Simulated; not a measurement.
Reactions of `[F][Ge]([F])([Cl])[Br]`.

Computed with an electronic-structure code on PBE0-D4/def2-TZVP structures; ΔE is electronic, products minus reactants. CBS: MP2 limit from def2 TZ/QZ plus the TZ coupled-cluster correction, frozen cores. This one scheme is used for every species, atoms too. Functionals use def2-TZVPP. Open shells (•) are unrestricted, without spin–orbit coupling. Spin–orbit coupling would lower the free atoms: a little for F. For Br, Ge outer-core shells are correlated without core-valence functions, so the limit isn't a true one: a few kJ/mol of doubt a bond, and 10 to 20 or more in all where bonds break to atoms. Scalar relativity is left out up to krypton. One conformer a species, not always the lowest.

```json
{"reaction": "`[F][Ge]([F])([Cl])[Br]` + H–F → `[F][Ge]([F])([F])[Br]` + HCl", "ωB97M-V (kJ/mol)": "8", "HF/CBS(def2) (kJ/mol)": "-4", "CCSD(T)/CBS(def2) (kJ/mol)": "13"}
{"reaction": "`[F][Ge]([F])([Cl])[Br]` → F• + `[F][Ge]([Cl])[Br]`•", "ωB97M-V (kJ/mol)": "515", "HF/CBS(def2) (kJ/mol)": "374", "CCSD(T)/CBS(def2) (kJ/mol)": "536"}
{"reaction": "`[F][Ge]([F])([Cl])[Br]` + `O=C1CO1` → `[F][GeH]([Cl])[Br]` + `O=C1OC1F`", "ωB97M-V (kJ/mol)": "121", "HF/CBS(def2) (kJ/mol)": "133", "CCSD(T)/CBS(def2) (kJ/mol)": "127"}
{"reaction": "`[F][Ge]([F])([Cl])[Br]` + H–F → `[F][Ge]([F])([F])[Cl]` + HBr", "ωB97M-V (kJ/mol)": "15", "HF/CBS(def2) (kJ/mol)": "-1", "CCSD(T)/CBS(def2) (kJ/mol)": "20"}
{"reaction": "`[F][Ge]([F])([Cl])[Br]` + H₂ → `[F][GeH]([F])[Cl]` + HBr", "ωB97M-V (kJ/mol)": "47", "HF/CBS(def2) (kJ/mol)": "32", "CCSD(T)/CBS(def2) (kJ/mol)": "47"}
{"reaction": "`[F][Ge]([F])([Cl])[Br]` + `CSBCl` → `[F][GeH]([Cl])[Br]` + `CSB(F)Cl`", "ωB97M-V (kJ/mol)": "-74", "HF/CBS(def2) (kJ/mol)": "-73", "CCSD(T)/CBS(def2) (kJ/mol)": "-71"}
{"reaction": "`[F][Ge]([F])([Cl])[Br]` + `[CH3][Ge]([F])([F])[SiH3]` → `[F][Ge]([F])([SiH3])[Cl]` + `[CH3][Ge]([F])([F])[Br]`", "ωB97M-V (kJ/mol)": "-30", "HF/CBS(def2) (kJ/mol)": "-32", "CCSD(T)/CBS(def2) (kJ/mol)": "-30"}
{"reaction": "`[F][Ge]([F])([Cl])[Br]` + H₂S → `[F][Ge]([F])([SH])[Cl]` + HBr", "ωB97M-V (kJ/mol)": "23", "HF/CBS(def2) (kJ/mol)": "31", "CCSD(T)/CBS(def2) (kJ/mol)": "22"}
{"reaction": "`[F][Ge]([F])([Cl])[Br]` → `FBr` + `[F][Ge][Cl]`", "ωB97M-V (kJ/mol)": "400", "HF/CBS(def2) (kJ/mol)": "435", "CCSD(T)/CBS(def2) (kJ/mol)": "414"}
{"reaction": "`[F][Ge]([F])([Cl])[Br]` + `C[CH2][AlH][CH3]` → `[CH3][Ge]([F])([F])[Cl]` + `[CH3][AlH][CH2]Br`", "ωB97M-V (kJ/mol)": "53", "HF/CBS(def2) (kJ/mol)": "58", "CCSD(T)/CBS(def2) (kJ/mol)": "47"}
```

Largest T1 diagnostic: 0.017, for `O=C1CO1`.

Wall times of runs on species here (2 to 13 atoms): PBE0-D4/def2-TZVPP single point (24 runs), 0.05 to 7.5 s each on 2 to 4 threads; B97M-V/def2-TZVPP single point (22 runs), 0.15 to 16 s each on 2 to 4 threads; wB97M-V/def2-TZVPP single point (24 runs), 0.15 to 23 s each on 2 to 4 threads; PBE0-D4/def2-TZVP relaxation (24 runs), 0.15 to 90 s each on 2 to 4 threads, plus one NVIDIA H100 GPU for one of the runs; CCSD(T)/def2-TZVPP single point (24 runs), 0.1 s to 8.4 min each on 2 to 4 threads, plus one NVIDIA H100 GPU for one of the runs; PBE0-D4/def2-TZVP vibrational analysis (22 runs), 0.15 s to 4.7 min each on 2 to 4 threads. They ran on various AMD EPYC, Arm Neoverse and Intel Xeon processors (where recorded). Some hosts and some GPUs were shared with other jobs. The program was a development build.
